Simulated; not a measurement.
**Molecular dynamics of BBrH4O**

input.yaml

```yaml
crystal:
  periodic: [false, false, false]
  atoms:
    - { symbol: B, position_ang: [0.051262, -0.32488, -0.081433] }
    - { symbol: H, position_ang: [0.11249, -0.167769, 1.13185] }
    - { symbol: O, position_ang: [1.181858, -0.548211, -0.773006] }
    - { symbol: H, position_ang: [1.633085, -1.35061, -1.022233] }
    - { symbol: H, position_ang: [-1.017837, -0.216412, -0.648043] }
    - { symbol: Br, position_ang: [-0.103242, 3.083189, 1.623044] }
    - { symbol: H, position_ang: [-0.000215, 1.657493, 1.589121] }
basis:
  gaussian: { orbitals: def2-SVP }
hamiltonian:
  xc: pbe0
md:
  timestep: 0.5
  n_steps: 200
  ensemble: nve
  temperature: 100.0
  initial_velocities: maxwell_boltzmann
  seed: 10264
```

Launched with:

```bash
$ dft run input.yaml --threads 1 --pin off --max-ram 2048MiB --backend cpu --events-out ev --progress --plain --runs-dir out
```

It starts at the highest image of a converged band. Of that band: The profile has 2 maxima (images 2, 5) with wells between them (image 3): this band takes more than one step, which may be the mechanism or a detour left from its start path. A vibrational analysis at the climbing image gives one clearly imaginary mode, 907i cm⁻¹: a first-order saddle point.

Output, in part (one step line in 7, the closing report, with atoms numbered from 0):

```
md step     0: t =     0.00 fs  T =   100.0 K  F+E_penalty+E_count = -72813.03360715 eV  E_kin = 0.064630 eV  conserved = -72812.96897715 eV  (24 SCF iters)
md step     7: t =     3.50 fs  T =    68.9 K  F+E_penalty+E_count = -72813.01332518 eV  E_kin = 0.044525 eV  conserved = -72812.96879974 eV  (24 SCF iters)
md step    14: t =     7.00 fs  T =    52.6 K  F+E_penalty+E_count = -72813.00270610 eV  E_kin = 0.034023 eV  conserved = -72812.96868337 eV  (24 SCF iters)
md step    21: t =    10.50 fs  T =    59.0 K  F+E_penalty+E_count = -72813.00668248 eV  E_kin = 0.038152 eV  conserved = -72812.96853008 eV  (23 SCF iters)
md step    28: t =    14.00 fs  T =    87.5 K  F+E_penalty+E_count = -72813.02511996 eV  E_kin = 0.056522 eV  conserved = -72812.96859830 eV  (24 SCF iters)
md step    35: t =    17.50 fs  T =   111.3 K  F+E_penalty+E_count = -72813.04051111 eV  E_kin = 0.071964 eV  conserved = -72812.96854759 eV  (31 SCF iters)
md step    42: t =    21.00 fs  T =   235.4 K  F+E_penalty+E_count = -72813.12076301 eV  E_kin = 0.152129 eV  conserved = -72812.96863386 eV  (30 SCF iters)
md step    49: t =    24.50 fs  T =   566.0 K  F+E_penalty+E_count = -72813.33458435 eV  E_kin = 0.365822 eV  conserved = -72812.96876249 eV  (30 SCF iters)
md step    56: t =    28.00 fs  T =   953.9 K  F+E_penalty+E_count = -72813.58606984 eV  E_kin = 0.616503 eV  conserved = -72812.96956720 eV  (30 SCF iters)
md step    63: t =    31.50 fs  T =   836.1 K  F+E_penalty+E_count = -72813.50966375 eV  E_kin = 0.540391 eV  conserved = -72812.96927325 eV  (29 SCF iters)
md step    70: t =    35.00 fs  T =   431.4 K  F+E_penalty+E_count = -72813.24729104 eV  E_kin = 0.278792 eV  conserved = -72812.96849876 eV  (30 SCF iters)
md step    77: t =    38.50 fs  T =   287.3 K  F+E_penalty+E_count = -72813.15456317 eV  E_kin = 0.185700 eV  conserved = -72812.96886357 eV  (29 SCF iters)
md step    84: t =    42.00 fs  T =   406.4 K  F+E_penalty+E_count = -72813.23173692 eV  E_kin = 0.262656 eV  conserved = -72812.96908082 eV  (30 SCF iters)
md step    91: t =    45.50 fs  T =   495.0 K  F+E_penalty+E_count = -72813.28884232 eV  E_kin = 0.319897 eV  conserved = -72812.96894560 eV  (29 SCF iters)
md step    98: t =    49.00 fs  T =   557.6 K  F+E_penalty+E_count = -72813.32903297 eV  E_kin = 0.360349 eV  conserved = -72812.96868361 eV  (30 SCF iters)
md step   105: t =    52.50 fs  T =   717.5 K  F+E_penalty+E_count = -72813.43257134 eV  E_kin = 0.463730 eV  conserved = -72812.96884148 eV  (28 SCF iters)
md step   112: t =    56.00 fs  T =   679.5 K  F+E_penalty+E_count = -72813.40828399 eV  E_kin = 0.439161 eV  conserved = -72812.96912330 eV  (29 SCF iters)
md step   119: t =    59.50 fs  T =   456.0 K  F+E_penalty+E_count = -72813.26379683 eV  E_kin = 0.294745 eV  conserved = -72812.96905180 eV  (29 SCF iters)
md step   126: t =    63.00 fs  T =   276.1 K  F+E_penalty+E_count = -72813.14719671 eV  E_kin = 0.178474 eV  conserved = -72812.96872255 eV  (30 SCF iters)
md step   133: t =    66.50 fs  T =   397.6 K  F+E_penalty+E_count = -72813.22560122 eV  E_kin = 0.256956 eV  conserved = -72812.96864488 eV  (30 SCF iters)
md step   140: t =    70.00 fs  T =   696.7 K  F+E_penalty+E_count = -72813.41926895 eV  E_kin = 0.450297 eV  conserved = -72812.96897218 eV  (30 SCF iters)
md step   147: t =    73.50 fs  T =   720.3 K  F+E_penalty+E_count = -72813.43461310 eV  E_kin = 0.465503 eV  conserved = -72812.96910977 eV  (29 SCF iters)
md step   154: t =    77.00 fs  T =   552.3 K  F+E_penalty+E_count = -72813.32595061 eV  E_kin = 0.356983 eV  conserved = -72812.96896732 eV  (30 SCF iters)
md step   161: t =    80.50 fs  T =   516.4 K  F+E_penalty+E_count = -72813.30268087 eV  E_kin = 0.333770 eV  conserved = -72812.96891125 eV  (30 SCF iters)
md step   168: t =    84.00 fs  T =   609.5 K  F+E_penalty+E_count = -72813.36303436 eV  E_kin = 0.393950 eV  conserved = -72812.96908456 eV  (29 SCF iters)
md step   175: t =    87.50 fs  T =   519.1 K  F+E_penalty+E_count = -72813.30435390 eV  E_kin = 0.335483 eV  conserved = -72812.96887133 eV  (24 SCF iters)
md step   182: t =    91.00 fs  T =   299.8 K  F+E_penalty+E_count = -72813.16218588 eV  E_kin = 0.193729 eV  conserved = -72812.96845649 eV  (29 SCF iters)
md step   189: t =    94.50 fs  T =   408.0 K  F+E_penalty+E_count = -72813.23239989 eV  E_kin = 0.263700 eV  conserved = -72812.96869980 eV  (30 SCF iters)
md step   196: t =    98.00 fs  T =   764.6 K  F+E_penalty+E_count = -72813.46352870 eV  E_kin = 0.494173 eV  conserved = -72812.96935585 eV  (30 SCF iters)
md step   200: t =   100.00 fs  T =   853.0 K  F+E_penalty+E_count = -72813.52045788 eV  E_kin = 0.551293 eV  conserved = -72812.96916507 eV  (23 SCF iters)
Total energy: -72813.52048287 eV, -2675.8475229688 hartree
Atom 0 at     0.148066    -0.335539    -0.127168 Å, force    -0.610844    -0.440058    -0.292602 eV/Å
Atom 1 at     0.107496    -0.301436     1.099934 Å, force     0.456245    -0.002819    -0.315039 eV/Å
Atom 2 at     1.153528    -0.737536    -0.921354 Å, force     1.418093    -0.430421     0.302458 eV/Å
Atom 3 at     2.034499    -1.047538    -0.588455 Å, force    -1.408792     0.624789    -0.003479 eV/Å
Atom 4 at    -0.866014    -0.128927    -0.778758 Å, force     0.143220     0.241558     0.324872 eV/Å
Atom 5 at    -0.116039     3.116208     1.645349 Å, force     0.013042    -0.078442     0.056120 eV/Å
Atom 6 at    -0.122486     1.902508     2.394924 Å, force    -0.010965     0.085393    -0.072330 eV/Å
Dipole moment:     0.366646    -0.277186     0.254286 e Å
```

All steps were run. The conserved energy stayed within 0.11 meV per atom of its start (net change -0.027 meV per atom), so the integration is sound. The kinetic energy rose, since the run started high on the potential surface and went downhill. It ends in pieces (BH3O + BrH), so much of that is their flight and rotation, not heat. A run of 0.1 ps of so small a system gives no equilibrium averages. The orbitals stay closed-shell, which can raise the energy where a bond breaks towards radicals; this wasn't checked here.

Between its relaxed ends the band would form B1–Br6, H2–H7 and break B1–H2, Br6–H7. These pairs go: B1–Br6 3.81 → 3.89 Å, H2–H7 1.89 → 2.57 Å, B1–H2 1.22 → 1.23 Å, Br6–H7 1.43 → 1.43 Å. In the last frame they stand as before the step (other bonds may differ from the relaxed reactants and products). It ends as BH3O + BrH. Pairs count as bonded within 1.25 times the sum of covalent radii (0.12 Å more for H–H).

Last frame:

```xyz
7
Properties=species:S:1:pos:R:3
B 0.148 -0.336 -0.127
H 0.107 -0.301 1.100
O 1.153 -0.738 -0.921
H 2.034 -1.048 -0.589
H -0.866 -0.129 -0.779
Br -0.116 3.116 1.645
H -0.122 1.903 2.395
```

The run took 5 min on 1 thread of Intel(R) Xeon(R) 6975P-C (Granite Rapids), on a shared host, peak memory 0.18 GiB.
